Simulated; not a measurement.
Species: the dubnium ion Db4+. Configuration: [Hg] 5f14 6p5.75 6d1 7s0.25 (fractional occupations, a model configuration).

Calculated with a radial shooting solver on a logarithmic mesh with Libxc functionals: Dirac Kohn-Sham, BLYP, spin-unpolarised, spherical densities, finite nucleus; open shells fill j = l - 1/2 first; Fermi nuclear charge, rms radius 5.96 fm (estimated from 0.836 A^(1/3) + 0.57 fm).

Energy parts (hartree):
total: -39717.5365
kinetic: 53123.3367
electron-nucleus: -106546.5025
Hartree: 14323.1697
exchange-correlation: -617.5403

Orbitals (lengths in bohr, moments of r in powers of bohr):
orbital  occ.  eigenvalue (hartree)       <r^4>
1s1/2       2             -5921.336   9.345e-08
2s1/2       2             -1167.864  0.00001173
2p1/2       2             -1134.085   6.342e-06
2p3/2       4             -855.7771  0.00001575
3s1/2       2             -307.9034   0.0004182
3p1/2       2             -291.8011   0.0003432
3p3/2       4             -225.5145   0.0006624
3d3/2       4             -200.2476   0.0004047
3d5/2       6             -188.0468   0.0004821
4s1/2       2             -85.46482    0.007999
4p1/2       2             -77.79040    0.007838
4p3/2       4             -59.40763     0.01391
4d3/2       4             -47.36976     0.01356
4d5/2       6             -44.21246     0.01568
4f5/2       6             -28.35619     0.01373
4f7/2       8             -27.45454     0.01470
5s1/2       2             -21.59642      0.1239
5p1/2       2             -18.31063      0.1394
5p3/2       4             -13.33654      0.2508
5d3/2       4              -8.53942      0.3634
5d5/2       6              -7.81485      0.4284
6s1/2       2              -4.53523       2.671
6p1/2       2              -3.48270       3.900
6p3/2    3.75              -2.62059       8.056
5f5/2       6              -2.39730       1.567
5f7/2       8              -2.27361       1.770
6d3/2       1              -1.46004       26.18
7s1/2    0.25              -1.40749       68.19
6d5/2       0              -1.39055       31.19

The highest occupied level is 7s1/2 at -38.300 eV. Summed over all electrons, <r^2> = 45.40 bohr^2, which gives a Langevin (diamagnetic) susceptibility term of -36 x 10^-6 cm^3/mol.

Run time: the run behind this took 0.22 s of wall time on one thread (processor not recorded).
